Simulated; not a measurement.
Reactions of C₂H₁₀Al₂Si (`C[CH2][AlH][AlH][SiH3]`).

Isolated molecules relaxed with PBE0-D4/def2-TZVP; ΔE leaves out vibrations. CCSD(T)/CBS adds triple-zeta CCSD(T) − MP2 to the extrapolated MP2 energy (def2 sets, frozen cores). This one scheme is used for every species. One conformer a species, not always the lowest. Close contacts that the SMILES don't draw, and that count in the energies: H···Al 2.01 Å in `[AlH2][S][AlH][SiH3]`.

Order these by ΔE at CCSD(T)/CBS, lowest first. (Best estimate.)
A. `C[CH2][AlH][AlH][SiH3]` + `O[SiH3]` → `O[SiH2][AlH][SiH3]` + `C[CH2][AlH2]`
B. `C[CH2][AlH][AlH][SiH3]` + HCl → `[SiH3][AlH][Cl]` + `C[CH2][AlH2]`
C. `C[CH2][AlH][AlH][SiH3]` + `CB(O)F` → `CB(F)O[SiH3]` + `C[CH2][AlH][AlH2]`
D. `C[CH2][AlH][AlH][SiH3]` + `C[SiH3]` → `[SiH3][CH2][AlH][SiH3]` + `C[CH2][AlH2]`
E. `C[CH2][AlH][AlH][SiH3]` + `[AlH2][SH]` → `[AlH2][S][AlH][SiH3]` + `C[CH2][AlH2]`
F. `C[CH2][AlH][AlH][SiH3]` + `[CH2]1[NH][AlH]1` → `[SiH3][N]1[CH2][AlH]1` + `C[CH2][AlH][AlH2]`
G. `C[CH2][AlH][AlH][SiH3]` + `[OH][Al]([OH])[F]` → `[OH][Al]([F])[O][SiH3]` + `C[CH2][AlH][AlH2]`

B (-38.6 kcal/mol), E (-29.9 kcal/mol), G (-22.7 kcal/mol), C (-17.3 kcal/mol), F (-13.9 kcal/mol), D (+0.1 kcal/mol), A (+4.0 kcal/mol).

Largest T1 diagnostic: 0.015, for `[CH2]1[NH][AlH]1`.

Wall-clock times of runs on species here (2 to 15 atoms): PBE0-D4/def2-TZVP relaxation (17 runs), 0.65 s to 2.3 min each; PBE0-D4/def2-TZVP vibrational analysis (14 runs), 1.5 s to 4.4 min each. They ran on 2 to 4 threads of various Arm Neoverse and Intel Xeon processors (where recorded). Some hosts were shared with other jobs. The program was a development build.
